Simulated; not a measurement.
Results at the PBE0-D4/def2-TZVP geometry: HOMO energy (ωB97M-V/def2-TZVPP) -10.13 eV; size of the dipole moment (B3LYP/def2-TZVPP) 1.49 D; HOMO–LUMO gap (PBE0/def2-TZVPP) 6.44 eV.

Each molecule was computed in one conformer, which needn't be the lowest.

(1) Which molecule gave them?
A. `C[O][Zn][Cl]`
B. `[SH][Zn][SH]`
C. `[F][Zn][Cl]`
D. `C[S][Zn][OH]`

## Answers

(1) A. The others give `[F][Zn][Cl]`: -11.72, 0.71, 7.64; `C[S][Zn][OH]`: -9.04, 1.91, 5.97; `[SH][Zn][SH]`: -9.72, 0.95, 6.56.

B3LYP here is the variant with VWN-RPA as its local correlation; programs differ in this.

Wall times of runs on species here: PBE0-D4/def2-TZVP vibrational analysis (3 runs), 14 s to 2.1 min each. They ran on 2 to 4 threads of AMD EPYC 7R43 or Arm Neoverse V1 (where recorded). Some shared hosts; development build.
